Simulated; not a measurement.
Values are calculated unless marked as measured or tabulated.
Species: B IV. Configuration: [He].

Code: a radial shooting solver on a logarithmic mesh with Libxc functionals. Model: non-relativistic Kohn-Sham, OLYP, spin-polarised, spherical densities, point nucleus.

Energy parts (hartree):
total: -22.02543
kinetic: 21.97822
electron-nucleus: -46.85709
Hartree: 5.78843
exchange-correlation: -2.93499

Orbitals (lengths in bohr, moments of r in powers of bohr; <r^-3> diverges for s and p1/2):
[
 {"orbital": "1s", "occ.": "2", "eigenvalue (hartree)": "-8.51772", "<r^-3>": "-", "<1/r>": "4.686", "<r^2>": "0.1443"}
]

The highest occupied level is 1s at -231.78 eV. The density falls to 0.001 e/bohr^3 at r = 1.24 bohr. Virial ratio -V/T = 2.00215. The electron density at the nucleus is 69.92 e/bohr^3. For comparison, the ionisation energy in NIST's Atomic Spectra Database is 259.37 eV (theoretical). In exact Kohn-Sham theory the highest level is minus the ionisation energy, but local and semilocal functionals leave it too shallow, through self-interaction and a potential that decays too fast; potentials with the right tail come closer. Summed over all electrons, <r^2> = 0.2886 bohr^2, which gives a Langevin (diamagnetic) susceptibility term of -0.229 x 10^-6 cm^3/mol.

Time and hardware: the run behind this took 0.04 s on one thread (processor not recorded).
